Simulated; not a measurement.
Ac V, configuration [Xe] 4f14 5d9.5 6s2 6p5.5 (fractional occupations, a model configuration).

Calculated with a radial shooting solver on a logarithmic mesh with Libxc functionals: Dirac Kohn-Sham, RPBE, spin-unpolarised, spherical densities, finite nucleus; open shells fill j = l - 1/2 first; Fermi nuclear charge, rms radius 5.6697 fm.

Energy parts (eV):
part                       energy
total                  -701239.44
kinetic                 843547.78
electron-nucleus      -1792800.08
Hartree                 260251.30
exchange-correlation    -12238.44

Orbitals (lengths in bohr, moments of r in powers of bohr; <r^-3> diverges for s and p1/2; r(90%) holds 90 % of the orbital's charge):
| orbital | occ. | eigenvalue (eV) | r(90%) | <r^-3> |
|---|---|---|---|---|
| 1s1/2 | 2 | -106799.7 | 0.0265 | - |
| 2s1/2 | 2 | -19729.34 | 0.0938 | - |
| 2p1/2 | 2 | -19019.16 | 0.0815 | - |
| 2p3/2 | 4 | -15769.92 | 0.0945 | 31330 |
| 3s1/2 | 2 | -4948.516 | 0.228 | - |
| 3p1/2 | 2 | -4622.803 | 0.220 | - |
| 3p3/2 | 4 | -3880.857 | 0.244 | 7660 |
| 3d3/2 | 4 | -3353.589 | 0.219 | 1358 |
| 3d5/2 | 6 | -3200.485 | 0.226 | 1065 |
| 4s1/2 | 2 | -1258.673 | 0.484 | - |
| 4p1/2 | 2 | -1112.832 | 0.488 | - |
| 4p3/2 | 4 | -922.7690 | 0.538 | 1980 |
| 4d3/2 | 4 | -687.2710 | 0.550 | 326.4 |
| 4d5/2 | 6 | -652.0186 | 0.566 | 249.3 |
| 4f5/2 | 6 | -343.4509 | 0.586 | 59.86 |
| 4f7/2 | 8 | -334.5677 | 0.594 | 56.26 |
| 5s1/2 | 2 | -299.6689 | 1.01 | - |
| 5p1/2 | 2 | -244.6056 | 1.06 | - |
| 5p3/2 | 4 | -201.7436 | 1.18 | 445.1 |
| 5d3/2 | 4 | -120.9456 | 1.37 | 59.19 |
| 5d5/2 | 5.5 | -114.6583 | 1.41 | 44.69 |
| 6s1/2 | 2 | -75.0284 | 2.20 | - |
| 6p1/2 | 2 | -58.9265 | 2.45 | - |
| 6p3/2 | 3.5 | -51.1929 | 2.71 | 79.82 |
| 5f5/2 | 0 | -34.3329 | 2.39 | 4.513 |
| 5f7/2 | 0 | -33.6995 | 2.43 | 4.178 |
| 6d3/2 | 0 | -31.2249 | 3.57 | 8.026 |
| 6d5/2 | 0 | -30.3717 | 3.66 | 6.121 |
| 7s1/2 | 0 | -28.5997 | 4.49 | - |
| 7p1/2 | 0 | -23.7755 | 5.01 | - |
| 7p3/2 | 0 | -21.8252 | 5.38 | 21.11 |

The highest occupied level is 6p3/2 at -51.193 eV. Summed over all electrons, <r^2> = 47.14 bohr^2, which gives a Langevin (diamagnetic) susceptibility term of -37.3 x 10^-6 cm^3/mol. The electron density at the nucleus is 4.85e+06 e/bohr^3. The density falls to 0.001 e/bohr^3 at r = 3.54 bohr.

Run time: the run behind this took 0.19 s (wall time) on one thread of Intel Xeon Platinum 8375C. The host was shared, so the time is rough.
